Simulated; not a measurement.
Sn4+, configuration [Kr] 4d10.

All-electron calculation, scalar-relativistic Kohn-Sham, PBE, spin-unpolarised, spherical densities, finite nucleus; Fermi nuclear charge, rms radius 4.6519 fm. Program: a radial shooting solver on a logarithmic mesh with Libxc functionals.

Energy parts (eV):
total: -167992.930
kinetic: 175391.049
electron-nucleus: -404269.395
Hartree: 65339.124
exchange-correlation: -4453.708

Orbitals (lengths in bohr, moments of r in powers of bohr; r(90%) holds 90 % of the orbital's charge):
1s: occ. 2; eigenvalue (eV) -29055.65; r(90%) 0.0522; <r^2> 0.001143
2s: occ. 2; eigenvalue (eV) -4422.626; r(90%) 0.194; <r^2> 0.01857
2p: occ. 6; eigenvalue (eV) -3974.731; r(90%) 0.178; <r^2> 0.01466
3s: occ. 2; eigenvalue (eV) -887.8655; r(90%) 0.499; <r^2> 0.1316
3p: occ. 6; eigenvalue (eV) -741.4706; r(90%) 0.507; <r^2> 0.1323
3d: occ. 10; eigenvalue (eV) -516.0687; r(90%) 0.496; <r^2> 0.1175
4s: occ. 2; eigenvalue (eV) -176.3221; r(90%) 1.18; <r^2> 0.7564
4p: occ. 6; eigenvalue (eV) -132.0410; r(90%) 1.30; <r^2> 0.8905
4d: occ. 10; eigenvalue (eV) -67.6861; r(90%) 1.64; <r^2> 1.343

The highest occupied level is 4d at -67.686 eV. The density falls to 0.001 e/bohr^3 at r = 2.77 bohr. For comparison, the ionisation energy in NIST's Atomic Spectra Database is 77.03 eV (measured). In exact Kohn-Sham theory the highest level is minus the ionisation energy, but local and semilocal functionals leave it too shallow, through self-interaction and a potential that decays too fast; potentials with the right tail come closer. The electron density at the nucleus is 1.965e+05 e/bohr^3 (large components only).

Run time: the run behind this took 0.07 s on one thread (processor not recorded).
